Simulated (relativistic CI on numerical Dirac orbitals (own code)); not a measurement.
## Slater and spin-orbit integrals, Rn72+

These numbers are calculated, not measured: Dirac-Coulomb-Breit CI, separate exchange-only KLI orbitals for each configuration, a model potential for QED, unscaled Slater integrals (own radial code, finite nucleus).

Slater integrals F^k, G^k are unscaled and averaged over j, outside the closed core [Ne]; ζ comes from projecting the Hamiltonian with its Breit term on Σ l·s of the shell.

- 3s2 3p2: F^2(3p,3p) = 644280, ζ(3p) = 4.0258e+06 cm⁻¹; <r>(3p) = 0.1499, <r^2>(3p) = 0.02613 (bohr units).
- 3s2 3p 3d: ζ(3p) = 4.0241e+06, F^2(3p,3d) = 653450, G^1(3p,3d) = 674740, G^3(3p,3d) = 456120, ζ(3d) = 526040 cm⁻¹; <r>(3p) = 0.1499, <r^2>(3p) = 0.02615, <r>(3d) = 0.1339, <r^2>(3d) = 0.02065 (bohr units).
- 3s 3p3: F^2(3p,3p) = 644140, G^1(3s,3p) = 826510, ζ(3p) = 4.0259e+06 cm⁻¹; <r>(3s) = 0.1509, <r^2>(3s) = 0.02614, <r>(3p) = 0.1499, <r^2>(3p) = 0.02614 (bohr units).

Averages of the first 10 configurations, taken without configuration mixing, which lowers the lowest level and can move excited configurations by several eV; other configurations of the list can lie among them:

| Configuration | Parity | States | Average energy above the lowest level (eV) |
| --- | --- | --- | --- |
| 3s2 3p2 | even | 15 | 995.7 |
| 3s2 3p 3d | odd | 60 | 1620.5 |
| 3s 3p3 | odd | 40 | 1720.5 |
| 3s2 3d2 | even | 45 | 2256.3 |
| 3p4 | even | 15 | 2474.0 |
| 3s 3p2 3d | even | 300 | 2332.9 |
| 3p2 3d2 | even | 675 | 3685.0 |
| 3s 3p 3d2 | odd | 540 | 2956.3 |
| 3p3 3d | odd | 200 | 3074.0 |
| 3s2 3d 4s | even | 20 | 5472.2 |

The run behind this took 1.1 s (wall time) on one thread (processor not recorded).
